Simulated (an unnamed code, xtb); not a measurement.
One start, two levels: O4W, start arrangement: trapezoid, atoms in the order O-O-O-O-W.

```xyz
5

O      0.6126    -1.2719     0.9338
O     -0.7502    -0.4443     0.7583
O      0.5283    -0.0958    -0.1457
O     -0.8346     0.7318    -0.3212
W      0.4439     1.0802    -1.2252
```
Charge 0, spin multiplicity 1.

With GFN2-xTB as run in xtb the first stationary point (first-order saddle, 40i cm⁻¹; C2v, probably held by the symmetry of the start) lies 1294.7 kJ/mol below the start; after following the imaginary mode down by a further 37.20 kJ/mol, the atoms rearrange to a network that is three-dimensional, 6 bonds (1 O with 1 neighbour, 2 O with 2 neighbours, 1 O with 3 neighbours, 1 W with 4 neighbours); point group Cs.

What does PBE0-D3(BJ)/def2-TZVP with def2 ECPs, restricted as run in the unnamed code give from the same start?

A different structure: the first stationary point (minimum of the loosely bound pieces) lies 1376.6 kJ/mol below the start; it ends as a complex of O2W + O2 (closest contact O1···O3 2.9 Å); point group C2v.
Bonds (Å): O1–O2 1.194, O3–W5 1.677, O4–W5 1.677; angles (°): O3–W5–O4 103.9; closest contact between the pieces: O1···O3 2.85. Spin–orbit coupling is left out, which matters for heavy atoms. The multiplicity was held at 1; other spin states were not compared, and one may lie lower.
PBE0-D3(BJ): Another start of this set ends 496.7 kJ/mol lower at this level (three-dimensional, 5 bonds (2 O with 1 neighbour, 2 O with 2 neighbours, 1 W with 4 neighbours); C2v).
PBE0-D3(BJ): Distances between the pieces and their soft modes are only loosely converged. Bonds are judged by distance (1.2 times the sum of covalent radii, 1.32 for bridging hydrogen, 1.5 where pieces are held stiffly; atoms across a flat four-ring of two O, N, S or halogen bridges, and doubly bridged s-block atoms, are not joined).
